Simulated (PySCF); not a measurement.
# What settings do to a single point of [Er(O2)2]−

The sound run of [Er(O2)2]− (singlet in the valence; each metal's 4f electrons, 11 of them, lie in its core potential, out of spins and levels) uses PySCF 2.14.0, RKS r2SCAN, Er lcecp-1-SVP with ECP57, O def2-SVP; non-relativistic Hamiltonian with scalar-relativistic core potentials where named; density fitting; no spin-orbit coupling, grid (50, 194), threshold 1e-8 Eh and 55 cycles, at the relaxed geometry:

```xyz
5

Er    0.0000    0.0000    0.0000
O     0.5385    0.5385    1.9666
O    -0.5385   -0.5385    1.9666
O     0.5385   -0.5385   -1.9666
O    -0.5385    0.5385   -1.9666
```

There Er1 has a Mulliken charge of 0.80 e and the dipole about the centre of mass is 0.00 D. Each run below changes one thing and starts from free metal ions and neutral atoms unless it says otherwise; with 55 cycles, smearing, a level shift and second-order steps follow where DIIS fails, and their cycles count. Energy shifts count from the sound run. On f atoms grids over 110 angular points are at least (60, 302).

```csv
change,outcome,cycles,energy shift (eV),largest force component (eV/Å),charge on Er1 (e),dipole about the centre of mass (D)
all coordinates × 1.12,converged,10,1.92,2.37,0.90,0.00
"spin (2S) set to 8, limit 78 cycles",converged,10,12.05,4.62,-0.29,0.00
```

(1) One further run converged with energy shift (eV) 0.0245, largest force component (eV/Å) 0.18, charge on Er1 (e) 0.80, dipole about the centre of mass (D) 0.00. Which change was it?
A. grid (30, 86)
B. cycle limit 3
C. start from a density of up to 30 smeared cycles (not counted)

(2) And the other changes listed?

Unsound on purpose, so not properties of the compound: spin (2S) set to 8, limit 78 cycles.

Forces carry noise of the integration grid, about 0.01 to 0.03 eV/Å.

No frequency check is given that shows the relaxed geometry to be a minimum. An lcecp potential fixes the number of 4f electrons, so in runs with it no electron can move into or out of that shell.

Answers

(1) A.

(2) 
```tsv
change	outcome	cycles	energy shift (eV)	largest force component (eV/Å)	charge on Er1 (e)	dipole about the centre of mass (D)
cycle limit 3	not converged	3	–	–	–	–
start from a density of up to 30 smeared cycles (not counted)	converged	7	0.0000	0.00	0.80	0.00
```

Cost: 7 timed runs behind this (inputs of 5 atoms; 1 unconverged or failed) lasted 1 to 16 s of wall time each (median 4.2 s), on 2 threads of Arm Neoverse V1. The hosts were shared with other jobs, which can slow a run.
